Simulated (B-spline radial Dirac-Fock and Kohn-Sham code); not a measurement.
# Characteristic X-ray lines: No⁵¹⁺

System: nobelium as No⁵¹⁺, configuration [Kr] 4d10 4f5.

Input file task.json (cfg lists n, l and occupation; rrms is the nuclear radius in fm):

```json
{"items": [{
  "Z": 102,
  "q": 51,
  "cfg": [[1, 0, 2], [2, 0, 2], [2, 1, 6], [3, 0, 2], [3, 1, 6], [3, 2, 10], [4, 0, 2], [4, 1, 6], [4, 2, 10], [4, 3, 5]],
  "A": 259,
  "rrms": 5.8989,
  "do": ["binding"]
}]}
```

Launch: `python xray_run.py task.json out`

Method: Dirac-Fock ΔSCF + Breit + QED. Computed with a radial B-spline solver. A line energy is the difference of two single-hole energies; the list is a selection of electric-dipole transitions between resolved j subshells. Correlation and solid-state effects are left out.

```csv
line,energy (eV),wavelength (Å)
K-N3,148049.6,0.083745
K-N2,147573.3,0.084015
K-M3,143568.4,0.086359
K-M2,142020.2,0.087300
K-L3,127365.1,0.097346
K-L2,120956.3,0.10250
L1-N3,28065.5,0.44177
L1-N2,27589.3,0.44939
L2-N4,27409.2,0.45234
L2-N1,26412.4,0.46942
L1-M3,23584.4,0.52570
L2-M4,23276.2,0.53267
L1-M2,22036.1,0.56264
L3-N5,21088.5,0.58792
L3-N4,21000.5,0.59039
L2-M1,20624.2,0.60116
L3-N1,20003.6,0.61981
L3-M5,17157.8,0.72261
L3-M4,16867.5,0.73505
L3-M1,14215.4,0.87218
M3-N5,4885.1,2.5380
M5-N3,3526.7,3.5156
M4-N2,3340.8,3.7112
```
